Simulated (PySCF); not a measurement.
C$_{3}$H$_{9}$As, charge +1, doublet, geometry from GFN2-xTB (a state made from the parent by changing its charge; the spin is typed, not shown lowest); M062X/3-21G in PySCF.

PySCF was given this input:
```python
from pyscf import gto, scf, dft

mol = gto.M(
    atom='''
C    -0.37747821    1.81482726   -0.15372646
As   -0.05226054   -0.05411573    0.33937360
C     1.78721248   -0.48046998   -0.18638596
C    -1.24021117   -1.15881631   -0.76075002
H    -0.18244450    1.90767660   -1.22543407
H     0.28877282    2.47820117    0.39624212
H    -1.41002249    2.09190232    0.05472927
H     1.86953803   -0.29770573   -1.26111200
H     2.01391013   -1.52495551    0.02356399
H     2.49468098    0.15316669    0.34687288
H    -1.02591539   -0.92532171   -1.80706447
H    -1.05748557   -2.21693148   -0.57805978
H    -2.28357480   -0.93345919   -0.54389215
''',
    basis='3-21g',
    charge=1,
    spin=1,
    verbose=4,
)

mf = dft.UKS(mol)
mf.xc = 'm062x'
mf.damp = 0.5
mf.diis_start_cycle = 5
mf.kernel()
mf.analyze()
```

Output, abridged:

```
PySCF version 2.14.0

[INPUT] verbose = 4
[INPUT] num. atoms = 13
[INPUT] num. electrons = 59
[INPUT] charge = 1
[INPUT] spin (= nelec alpha-beta = 2S) = 1
[INPUT] symmetry False subgroup None
[INPUT] Mole.unit = angstrom
[INPUT] Symbol           X                Y                Z      unit          X                Y                Z       unit  Magmom
[INPUT]  1 C     -0.377478210000   1.814827260000  -0.153726460000 AA   -0.713330434891   3.429526484795  -0.290500907499 Bohr   0.0
[INPUT]  2 As    -0.052260540000  -0.054115730000   0.339373600000 AA   -0.098758107722  -0.102263908731   0.641323157908 Bohr   0.0
[INPUT]  3 C      1.787212480000  -0.480469980000  -0.186385960000 AA    3.377342113605  -0.907956673275  -0.352218417864 Bohr   0.0
[INPUT]  4 C     -1.240211170000  -1.158816310000  -0.760750020000 AA   -2.343659447926  -2.189845454579  -1.437609187057 Bohr   0.0
[INPUT]  5 H     -0.182444500000   1.907676600000  -1.225434070000 AA   -0.344770137933   3.604986308241  -2.315734776011 Bohr   0.0
[INPUT]  6 H      0.288772820000   2.478201170000   0.396242120000 AA    0.545701542018   4.683121492877   0.748789085817 Bohr   0.0
[INPUT]  7 H     -1.410022490000   2.091902320000   0.054729270000 AA   -2.664556335577   3.953122464142   0.103423331297 Bohr   0.0
[INPUT]  8 H      1.869538030000  -0.297705730000  -1.261112000000 AA    3.532914856159  -0.562582295414  -2.383156292402 Bohr   0.0
[INPUT]  9 H      2.013910130000  -1.524955510000   0.023563990000 AA    3.805738585187  -2.881748266046   0.044529487502 Bohr   0.0
[INPUT] 10 H      2.494680980000   0.153166690000   0.346872880000 AA    4.714263820362   0.289443095506   0.655494743239 Bohr   0.0
[INPUT] 11 H     -1.025915390000  -0.925321710000  -1.807064470000 AA   -1.938699114076  -1.748604609014  -3.414856937732 Bohr   0.0
[INPUT] 12 H     -1.057485570000  -2.216931480000  -0.578059780000 AA   -1.998358107980  -4.189393334127  -1.092374667826 Bohr   0.0
[INPUT] 13 H     -2.283574800000  -0.933459190000  -0.543892150000 AA   -4.315330956958  -1.763982217558  -1.027807204801 Bohr   0.0

nuclear repulsion = 289.029447587548
number of shells = 43
number of NR pGTOs = 126
number of NR cGTOs = 67
basis = 3-21g
ecp = {}

******** <class 'pyscf.dft.uks.UKS'> ********
method = UKS
initial guess = minao
damping factor = 0.5
level_shift factor = 0
DIIS = <class 'pyscf.scf.diis.CDIIS'>
diis_start_cycle = 5
diis_space = 8
diis_damp = 0
SCF conv_tol = 1e-09
SCF conv_tol_grad = None
SCF max_cycles = 50
direct_scf = True
direct_scf_tol = 1e-13
number electrons alpha = 30  beta = 29
XC library pyscf.dft.libxc version 7.1.2
    S. Lehtola, C. Steigemann, M. J. T. Oliveira, and M. A. L. Marques,  SoftwareX 7, 1–5 (2018)
XC functionals = m062x
    Y. Zhao and D. G. Truhlar,  Theor. Chem. Acc. 120, 215 (2008)
    Y. Zhao and D. G. Truhlar,  Theor. Chem. Acc. 120, 215 (2008)
radial grids:
    Treutler-Ahlrichs [JCP 102, 346 (1995); DOI:10.1063/1.469408] (M4) radial grids

becke partition: Becke, JCP 88, 2547 (1988); DOI:10.1063/1.454033
pruning grids: <function nwchem_prune>
grids dens level: 3
symmetrized grids: False
atomic radii adjust function: <function treutler_atomic_radii_adjust>
small_rho_cutoff = 0
Set gradient conv threshold to 3.16228e-05
tot grids = 151056
init E= -2342.30283092636

cycle= 1 E= -2343.96428277789  delta_E= -1.66  |g|= 0.154  |ddm|= 2.19
cycle= 2 E= -2343.97863682688  delta_E= -0.0144  |g|= 0.0681  |ddm|= 0.161
cycle= 3 E= -2343.98170160899  delta_E= -0.00306  |g|= 0.0378  |ddm|= 0.063
cycle= 4 E= -2343.98271225207  delta_E= -0.00101  |g|= 0.0216  |ddm|= 0.0345
cycle= 5 E= -2343.98326426822  delta_E= -0.000552  |g|= 0.00463  |ddm|= 0.0409
cycle= 6 E= -2343.98331012976  delta_E= -4.59e-05  |g|= 0.00167  |ddm|= 0.0127
cycle= 7 E= -2343.98331795415  delta_E= -7.82e-06  |g|= 0.000467  |ddm|= 0.00701
cycle= 8 E= -2343.98331831348  delta_E= -3.59e-07  |g|= 0.000233  |ddm|= 0.00124
cycle= 9 E= -2343.98331838996  delta_E= -7.65e-08  |g|= 8.16e-05  |ddm|= 0.000668
cycle= 10 E= -2343.98331839614  delta_E= -6.18e-09  |g|= 2.33e-05  |ddm|= 0.000152
cycle= 11 E= -2343.98331839689  delta_E= -7.54e-10  |g|= 6.03e-06  |ddm|= 5.76e-05
Extra cycle  E= -2343.98331839693  delta_E= -4.14e-11  |g|= 2.81e-06  |ddm|= 1.3e-05
converged SCF energy = -2343.98331839693  <S^2> = 0.75099347  2S+1 = 2.0009932
**** SCF Summaries ****
Total Energy =                       -2343.983318396934465
Nuclear Repulsion Energy =             289.029447587548304
One-electron Energy =                -3824.020350127141228
Two-electron Energy =                 1191.007584142658061
Two-electron Coulomb Energy =         1293.540979439849934
DFT Exchange-Correlation Energy =     -102.533395297191859
**** MO energy ****
                             alpha | beta                alpha | beta
MO #1   energy= -425.449786619461  | -425.447158381313  occ= 1 | 1
MO #2   energy= -54.609261489011   | -54.6072099663999  occ= 1 | 1
MO #3   energy= -48.7685303231693  | -48.7651018666335  occ= 1 | 1
MO #4   energy= -48.7662710865004  | -48.7651012767393  occ= 1 | 1
MO #5   energy= -48.7662709863313  | -48.7637488543572  occ= 1 | 1
MO #6   energy= -10.6955649589011  | -10.6951165589386  occ= 1 | 1
MO #7   energy= -10.6953803822322  | -10.694934986762   occ= 1 | 1
MO #8   energy= -10.6953645440217  | -10.694919031709   occ= 1 | 1
MO #9   energy= -7.51333186676374  | -7.50892681629185  occ= 1 | 1
MO #10  energy= -5.5335092661755   | -5.52636453771212  occ= 1 | 1
MO #11  energy= -5.52818466441648  | -5.52636317113456  occ= 1 | 1
MO #12  energy= -5.5281837162462   | -5.52393446589748  occ= 1 | 1
MO #13  energy= -2.02286128246059  | -2.02026070195033  occ= 1 | 1
MO #14  energy= -2.02285436876892  | -2.02025577545377  occ= 1 | 1
MO #15  energy= -2.02268496485932  | -2.01859451162312  occ= 1 | 1
MO #16  energy= -2.01948732111323  | -2.01779385822688  occ= 1 | 1
MO #17  energy= -2.01948403575367  | -2.01778991190831  occ= 1 | 1
MO #18  energy= -1.063685909012    | -1.05107348138214  occ= 1 | 1
MO #19  energy= -0.987359014449951 | -0.983325028912023 occ= 1 | 1
MO #20  energy= -0.98735113246793  | -0.983314111811483 occ= 1 | 1
MO #21  energy= -0.831135807921228 | -0.804454858952731 occ= 1 | 1
MO #22  energy= -0.703642443402499 | -0.690594912164544 occ= 1 | 1
MO #23  energy= -0.689244163882187 | -0.686077204471571 occ= 1 | 1
MO #24  energy= -0.68923943116611  | -0.686067835191957 occ= 1 | 1
MO #25  energy= -0.670037057765462 | -0.662988707266778 occ= 1 | 1
MO #26  energy= -0.670028750235749 | -0.662980822387739 occ= 1 | 1
MO #27  energy= -0.656924513900109 | -0.655937877061634 occ= 1 | 1
MO #28  energy= -0.59771876783282  | -0.588825086478719 occ= 1 | 1
MO #29  energy= -0.597699777018977 | -0.588805910991882 occ= 1 | 1
MO #30  energy= -0.513455691057244 | -0.319736470799301 occ= 1 | 0
MO #31  energy= -0.109640909962536 | -0.0985597702235358 occ= 0 | 0
MO #32  energy= -0.109627824620841 | -0.0985517199860389 occ= 0 | 0
MO #33  energy= -0.0849512330967988 | -0.0777890738735949 occ= 0 | 0
MO #34  energy= -0.019035658836333 | -0.0201437808535991 occ= 0 | 0
MO #35  energy= 0.0275197091251272 | 0.022613865184385  occ= 0 | 0
MO #36  energy= 0.0275564810257362 | 0.0272567445392996 occ= 0 | 0
MO #37  energy= 0.0275621136119305 | 0.0272627588781107 occ= 0 | 0
MO #38  energy= 0.0525471513897729 | 0.0546655191067777 occ= 0 | 0

To work with the spin densities directly, `use mulliken_meta_spin()` only printing them here.

 ** Mulliken spin pop alpha/beta on meta-lowdin orthogonal AOs **
 ** Mulliken Spin Density (per AO)  **
spin_pop of  0 C 1s        0.00000
spin_pop of  0 C 2s        0.00164
spin_pop of  0 C 3s       -0.00004
spin_pop of  0 C 2px       0.00158
spin_pop of  0 C 2py       0.02065
spin_pop of  0 C 2pz       0.01504
spin_pop of  0 C 3px      -0.00000
spin_pop of  0 C 3py      -0.00001
spin_pop of  0 C 3pz       0.00016
spin_pop of  1 As 1s        0.00000
spin_pop of  1 As 2s        0.00000
spin_pop of  1 As 3s        0.00013
spin_pop of  1 As 4s        0.10786
spin_pop of  1 As 5s        0.00069
spin_pop of  1 As 2px       0.00000
spin_pop of  1 As 2py       0.00000
spin_pop of  1 As 2pz       0.00000
spin_pop of  1 As 3px       0.00001
spin_pop of  1 As 3py       0.00001
spin_pop of  1 As 3pz       0.00011
spin_pop of  1 As 4px       0.02273
spin_pop of  1 As 4py       0.02383
spin_pop of  1 As 4pz       0.65183
spin_pop of  1 As 5px       0.00059
spin_pop of  1 As 5py       0.00060
spin_pop of  1 As 5pz       0.00296
spin_pop of  1 As 3dxy     -0.00000
spin_pop of  1 As 3dyz     -0.00001
spin_pop of  1 As 3dz^2     0.00004
spin_pop of  1 As 3dxz     -0.00001
spin_pop of  1 As 3dx2-y2   -0.00001
spin_pop of  2 C 1s        0.00000
spin_pop of  2 C 2s        0.00165
spin_pop of  2 C 3s       -0.00004
spin_pop of  2 C 2px       0.01999
spin_pop of  2 C 2py       0.00156
spin_pop of  2 C 2pz       0.01571
spin_pop of  2 C 3px      -0.00001
spin_pop of  2 C 3py      -0.00000
spin_pop of  2 C 3pz       0.00016
spin_pop of  3 C 1s        0.00000
spin_pop of  3 C 2s        0.00163
spin_pop of  3 C 3s       -0.00004
spin_pop of  3 C 2px       0.00411
spin_pop of  3 C 2py       0.00353
spin_pop of  3 C 2pz       0.02953
spin_pop of  3 C 3px      -0.00001
spin_pop of  3 C 3py      -0.00001
spin_pop of  3 C 3pz       0.00017
spin_pop of  4 H 1s        0.02647
spin_pop of  4 H 2s        0.00040
spin_pop of  5 H 1s       -0.00153
spin_pop of  5 H 2s        0.00009
spin_pop of  6 H 1s       -0.00162
spin_pop of  6 H 2s        0.00008
spin_pop of  7 H 1s        0.02646
spin_pop of  7 H 2s        0.00040
spin_pop of  8 H 1s       -0.00151
spin_pop of  8 H 2s        0.00009
spin_pop of  9 H 1s       -0.00162
spin_pop of  9 H 2s        0.00008
spin_pop of  10 H 1s        0.02646
spin_pop of  10 H 2s        0.00039
spin_pop of  11 H 1s       -0.00161
spin_pop of  11 H 2s        0.00008
spin_pop of  12 H 1s       -0.00153
spin_pop of  12 H 2s        0.00009
 ** Mulliken Spin Density (per atom)  **
spin density of  0 C =      0.03904
spin density of  1 As =      0.81135
spin density of  2 C =      0.03903
spin density of  3 C =      0.03891
spin density of  4 H =      0.02686
spin density of  5 H =     -0.00144
spin density of  6 H =     -0.00154
spin density of  7 H =      0.02686
spin density of  8 H =     -0.00143
spin density of  9 H =     -0.00154
spin density of  10 H =      0.02686
spin density of  11 H =     -0.00153
spin density of  12 H =     -0.00144
 ** Mulliken pop alpha/beta on meta-lowdin orthogonal AOs **
 ** Mulliken pop       alpha | beta **
In total            30.00000 | 29.00000
 ** Mulliken atomic charges   ( Nelec_alpha | Nelec_beta ) **
charge of  0C =     -0.45128  (     3.24516      3.20612 )
charge of  1As =      0.93833  (    16.43651     15.62516 )
charge of  2C =     -0.45131  (     3.24517      3.20614 )
charge of  3C =     -0.45124  (     3.24508      3.20616 )
charge of  4H =      0.15611  (     0.43537      0.40851 )
charge of  5H =      0.15791  (     0.42032      0.42177 )
charge of  6H =      0.15780  (     0.42033      0.42187 )
charge of  7H =      0.15612  (     0.43537      0.40851 )
charge of  8H =      0.15792  (     0.42033      0.42176 )
charge of  9H =      0.15782  (     0.42032      0.42186 )
charge of  10H =      0.15612  (     0.43537      0.40851 )
charge of  11H =      0.15779  (     0.42034      0.42187 )
charge of  12H =      0.15790  (     0.42033      0.42177 )

WARN: System has nonzero charge 1; the dipole moment is origin-dependent.
Location of origin: [0. 0. 0.]

Dipole moment(X, Y, Z, Debye):  0.07369,  0.07560, -0.47807
```
